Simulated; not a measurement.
Reaction (ligand exchange at the Si–S bond): `C#CSS[SiH2]C` + `OB[SiH3]` → `C[SiH2]OB[SiH3]` + `C#CSS`

Isolated molecules relaxed with PBE0-D4/def2-TZVP; ΔE leaves out vibrations. CCSD(T)/CBS adds triple-zeta CCSD(T) − MP2 to the extrapolated MP2 energy (def2 sets, frozen cores). Functionals use def2-TZVPP. B3LYP here is the variant with VWN-RPA as its local correlation; programs differ in this. One conformer a species, not always the lowest.

| level | ΔE (eV) |
| --- | --- |
| B3LYP-D4 | -0.29 |
| MP2/CBS(def2) | -0.20 |

What does CCSD(T)/CBS give? (Best estimate.)

The calculation gave: -0.25 eV. The listed levels differ from it by -0.04, 0.05 eV.

Largest T1 diagnostic among the species: 0.014.

In def2-TZVPP, CCSD(T) changes the Hartree–Fock value by +0.21 eV (the triples alone add +0.05 eV) and MP2 changes it by +0.27 eV. The D4 term adds +0.05 eV with B3LYP and +0.03 eV with PBE0; it sums over pairs of atoms, weighted by their polarisabilities, and B3LYP, whose exchange is more repulsive, gets the larger term. From PBE to PBE0 (25 % exact exchange), in def2-TZVPP and without D4, ΔE moves by −0.04 eV.

CCSD(T)/CBS has its own doubt, a few kJ/mol and more with outer-core shells, so smaller differences from it don't rank the levels.

Wall times of runs on species here (6 to 14 atoms): PBE0-D4/def2-TZVPP single point (4 runs), 1.9 to 3.9 s each on 2 to 4 threads, plus one NVIDIA H100 GPU for one of the runs; PBE0-D4/def2-TZVP vibrational analysis (3 runs), 57 s to 2.9 min each on 2 to 4 threads. They ran on various AMD EPYC and Arm Neoverse processors. The hosts and some GPUs were shared with other jobs. The program was a development build.
